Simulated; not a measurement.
Consider the isomerisation: `OC1=NC[SiH2]1` → `C1=NCO[SiH2]1`.

Gas-phase electronic energies from the program, PBE0-D4/def2-TZVP geometries. CCSD(T)/CBS is the MP2 limit (def2-TZVPP, def2-QZVPP) plus CCSD(T) − MP2 in def2-TZVPP, frozen cores. DFT in def2-TZVPP. Each species was taken in one conformer, which may not be the lowest.

```csv
species,PBE-D4 energy (Eh)
`OC1=NC[SiH2]1`,-498.35817
`C1=NCO[SiH2]1`,-498.40012
```

Problem. Work out ΔE.

Solution. ΔE = (-498.40012) − (-498.35817) = -0.04195 Eh = -26.3 kcal/mol. CCSD(T)/CBS gives -31.3 kcal/mol.

Largest T1 diagnostic among the species: 0.014.

In def2-TZVPP, CCSD(T) changes the Hartree–Fock value by +4.7 kcal/mol (the triples alone add +0.9 kcal/mol) and MP2 changes it by +5.4 kcal/mol. From PBE to PBE0 (25 % exact exchange), in def2-TZVPP and without D4, ΔE moves by −2.0 kcal/mol.

Wall times of runs on species here: CCSD(T)/def2-TZVPP single point (2 runs), 73 to 95 s each. They ran on 4 threads of Arm Neoverse V1 or Arm Neoverse V2. Shared hosts; development build.
